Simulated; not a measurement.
F2+, 7 electrons, occupied as [He] 2s1 2p3 3p1 (not the ground configuration).

Method: scalar-relativistic Kohn-Sham, LDA (Slater exchange, Perdew-Wang correlation), spin-polarised, spherical densities, point nucleus; open shells are filled with parallel spins first; computed with a radial shooting solver on a logarithmic mesh with Libxc functionals.

Energy parts (eV):
| part | energy |
|---|---|
| total | -2593.893 |
| kinetic | 2591.526 |
| electron-nucleus | -5886.669 |
| Hartree | 931.623 |
| exchange-correlation | -230.373 |

Orbitals (lengths in bohr, moments of r in powers of bohr; <r^-3> diverges for s and p1/2):
1s up: occ. 1; eigenvalue (eV) -723.9810; <1/r> 8.587
1s down: occ. 1; eigenvalue (eV) -718.8140; <1/r> 8.618
2s up: occ. 1; eigenvalue (eV) -82.8585; <1/r> 1.660
2s down: occ. 0; eigenvalue (eV) -67.6568; <1/r> 1.581
2p up: occ. 3; eigenvalue (eV) -64.8374; <r^-3> 11.91; <1/r> 1.565
2p down: occ. 0; eigenvalue (eV) -49.6870; <r^-3> 11.05; <1/r> 1.492
3p up: occ. 1; eigenvalue (eV) -16.5922; <r^-3> 1.586; <1/r> 0.4761
3p down: occ. 0; eigenvalue (eV) -13.4305; <r^-3> 1.341; <1/r> 0.4261

The highest occupied level is 3p up at -16.592 eV. The configuration is held as typed, so some empty levels lie below it. Summed over all electrons, <r^2> = 12.92 bohr^2, which gives a Langevin (diamagnetic) susceptibility term of -10.2 x 10^-6 cm^3/mol. The density falls to 0.001 e/bohr^3 at r = 3.90 bohr.

Cost: the run behind this took 0.1 s (wall time) on one thread (processor not recorded).
